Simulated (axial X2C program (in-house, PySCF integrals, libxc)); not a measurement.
**Spin–orbit effects down a group: molecules with H, PBE0**

Computed with an axial X2C code built on PySCF integrals, spin-free (one-electron X2C) or two-component (2c: spin–orbit coupling with atomic mean-field Coulomb and Gaunt terms, which also bring small scalar terms), in Dyall basis sets with cores contracted in-house; open shells are unrestricted.

Basis sets: Db dyall-cv3z, H dyall-v3z, Nb dyall-cv3z, Ta dyall-v3z, V dyall-cv3z.

```
molecule  spin-free state  Re (Å)  ωe (cm⁻¹)  De (eV)  2c state  Re 2c (Å)  ωe 2c (cm⁻¹)  De 2c (eV)
      VH   M_S = 2, Λ = 2   1.682     1659.7      n/a     Ω = 4      1.682        1659.1         n/a
     NbH   M_S = 2, Λ = 2   1.764     1714.0     2.52     Ω = 1      1.783        1707.7         n/a
     TaH   M_S = 2, Λ = 2   1.763     1793.3     2.72     Ω = 1      1.772        1802.7         n/a
     DbH   M_S = 1, Λ = 0   1.783     1824.6     2.48     Ω = 2      1.805        1772.7        2.59
```

Problem. Work out the shifts from the spin-free to the two-component result.

Solution. 

```tsv
molecule	2c state	ΔRe (Å)	Δωe (cm⁻¹)	ΔDe (eV)
VH	Ω = 4	0.000	-0.6	n/a
NbH	Ω = 1	other state	other state	n/a
TaH	Ω = 1	other state	other state	n/a
DbH	Ω = 2	other state	other state	n/a
```

Shifts of one unit in the last digit are rounding.

Each entry is the lowest single determinant of a limited PBE0 search at one distance. De goes to single-determinant-based atoms at the same level (for ions the charge split of lowest energy) and is withheld (n/a) where an atom does not fit its ground term or J level. Main or longest-lived isotopes. One determinant is a doubtful description, or other states lie close, for VH, NbH, TaH, DbH; these need not be ground states, and all values refer to the states named. Some open-shell Ω = 0 determinants are out of reach, so the Ω given for VH, NbH, TaH need not be the lowest component. With several unpaired electrons the Ω given is that of one determinant, not necessarily of the lowest component. The functionals have no current term, which raises determinants with orbital currents. The lowest determinant changes configuration between the Hamiltonians for NbH, TaH, DbH, so two states are compared there.

Time and hardware: 8 timed runs behind this (inputs of 2 atoms) took 3.8 to 14 s of wall time each (median 6.9 s), on one thread of various Arm Neoverse processors (where recorded). Some hosts were shared with other jobs, which can slow a run.
